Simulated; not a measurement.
Basis-set extrapolation for `F[SiH]1C[SiH2]O1` (PBE0-D4/def2-TZVP geometry, frozen core). Multiplicity 1, RHF reference.

```csv
,def2-TZVPP,def2-QZVPP
HF,-793.227730,-793.256920
MP2 correlation,-0.888472,-0.961609
CCSD(T) correlation,-0.954912,not run
```

Energies in hartree. Use E(X) = E(∞) + A·exp(−7.88·√X) for Hartree–Fock and E(X) = E(∞) + B·X^(−2.97) for correlation, with X = 3 and 4, and add CCSD(T) minus MP2 of the smaller set to the MP2 limit.

Problem. What is the CCSD(T) energy at the basis-set limit?

Solution. HF limit: -793.256920 + (-0.029190) × 0.13774 = -793.26094. MP2 limit: -0.961609 + (-0.073137) × 0.74074 = -1.01578. Higher-order term: -0.954912 − (-0.888472) = -0.06644. Total: -794.34316 hartree, 421.4 kJ/mol below CCSD(T)/def2-TZVPP.

Wall times of runs on this molecule (10 atoms): PBE0-D4/def2-TZVPP single point, 2.1 s; CCSD(T)/def2-TZVPP single point, 92 s. They ran on 4 threads of Arm Neoverse V2. The hosts were shared with other jobs. The program was a development build.
